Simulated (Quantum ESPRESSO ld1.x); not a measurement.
The neptunium ion Np23+, 70 electrons, occupied as [Xe] 4f14 5d2. Calculated with ld1.x of Quantum ESPRESSO 7.5: scalar-relativistic Kohn-Sham, relativistic LDA (MacDonald-Vosko exchange, VWN5 correlation), spin-unpolarised, spherical densities, point nucleus.

Normalised radial functions P(r) = r R(r), r in bohr:

```
   r/bohr * 4d (the largest magnitude, 1.91, reaches the edge; | marks zero)
 0.001201                             *
 0.001564                             *
 0.002036                             *
 0.002652                             *
  0.00348                             *
 0.004532                             *
 0.005901                             *
 0.007684                             *
  0.01009                             *
  0.01313                             |*
   0.0171                             |*
  0.02227                             | *
  0.02923                             |   *
  0.03806                             |      *
  0.04956                             |         *
  0.06453                             |             *
   0.0847                             |               *
   0.1103                             |             *
   0.1436                             |     *
    0.187                     *       |
   0.2435        *                    |
   0.3196  *                          |
   0.4162      *                      |
   0.5419                *            |
   0.7057                        *    |
   0.9263                            *|
    1.206                             *
    1.571                             *
    2.045                             *
```

4d: eigenvalue -1286.9 eV, 1 radial node at r = 0.162 bohr, <r> = 0.349 bohr, 90 % of the charge inside 0.516 bohr.

Time and hardware: the run behind this took 1.6 s of wall time on one thread (processor not recorded).
